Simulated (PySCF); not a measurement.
Substituent chemical shifts

Parent skeleton `[SH:1][c:2]1[cH:3][cH:4][cH:5][cH:6][cH:7]1`; one hydrogen on atom 5 is replaced by X. Hydrogens on one atom are averaged.

PySCF 2.14 calculation with σ from GIAO-PBE0/pcSseg-1 and coordinates at the GFN2-xTB level; relativity neglected, a single conformation, averaged over atoms made equivalent by symmetry, fast rotation or ring inversion, no solvent model.

Referencing at the same level of theory: 33S (503.73 ppm) vs CS2; TMS for 13C (186.93 ppm), 1H (31.72 ppm).

Parent (X = H): S1 0.2, C2 143.1, C3/C7 130.9, C4/C6 134.6, C5 128.8, H(S1) 3.60, H(C3)/H(C7) 7.32, H(C4)/H(C6) 7.46 ppm. Effects are Δδ = δ(X) − δ(H), positive for deshielding.

Known members:
```tsv
X	S1	C2	C3/C7	C4/C6	C5	H(S1)	H(C3)/H(C7)	H(C4)/H(C6)
OCH3	-10.9	-10.8	+0.6	-15.7	+34.8	-0.13	-0.11	-0.59
nPr	-3.9	-3.3	-0.1	+1.0	+14.7	-0.04	-0.06	-0.19
```

Four more derivatives gave (Δδ, ppm):
| compound | S1 | C2 | C3/C7 | C4/C6 | C5 | H(S1) | H(C3)/H(C7) | H(C4)/H(C6) |
| --- | --- | --- | --- | --- | --- | --- | --- | --- |
| 1 | +12.1 | +8.2 | +0.0 | -1.9 | +12.5 | +0.33 | +0.14 | +0.51 |
| 2 | -2.1 | -2.9 | +0.6 | -8.2 | +24.5 | +0.03 | -0.01 | -0.38 |
| 3 | -12.0 | -15.7 | +1.1 | -17.0 | +19.9 | -0.30 | -0.25 | -0.87 |
| 4 | +9.5 | +7.1 | -0.4 | +1.1 | +7.5 | +0.24 | +0.05 | +0.71 |

Their substituents are COCH3, N=CH2, NH2, SO3H. Which is which?

Answers

1: X = SO3H (O=S(=O)(O)c1ccc(S)cc1); 2: X = N=CH2 (C=Nc1ccc(S)cc1); 3: X = NH2 (Nc1ccc(S)cc1); 4: X = COCH3 (CC(=O)c1ccc(S)cc1).

Time and hardware: 7 timed runs behind this (PBE0/pcSseg-1 NMR shielding; inputs of 13 to 22 atoms) took 23 to 96 s of wall time each (median 28 s), on one thread of various Arm Neoverse and Intel Xeon processors (where recorded). Some hosts were shared with other jobs, which can slow a run.
